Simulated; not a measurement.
All numbers were calculated with an electronic-structure code.

A structure relaxed at PBE0-D4/def2-TZVP, charge 0, multiplicity 1:

Cartesian coordinates in Å:
```
Ge 0.400 -0.105 -1.307
N 0.562 -0.407 0.543
C -0.055 0.625 1.446
C -0.720 -0.449 1.328
H 1.657 0.653 -1.768
H -0.870 0.720 -1.631
H 0.334 -1.476 -2.001
H 0.195 1.590 1.845
H -1.504 -1.151 1.544
```

Problem. Give its formula and SMILES.

Solution. C2H5GeN, `[GeH3][N]1C=C1`.

Problem. Point group (tolerance 0.08 Å, 0.16 Å for H)?

Solution. Cs.

Problem. Summarise the bond lengths by kind.

Solution. 1 × Ge–N 1.882 Å; 3 × Ge–H 1.538 to 1.548 Å; 2 × C–N 1.504 Å; 1 × C–C 1.269 Å; 2 × C–H 1.074 Å.

Wall times of runs on this molecule (9 atoms): PBE0-D4/def2-TZVP relaxation, 22 s; PBE0-D4/def2-TZVP vibrational analysis, 2.4 min. They ran on 2 threads of Arm Neoverse V2. The hosts were shared, and the program was a development build.
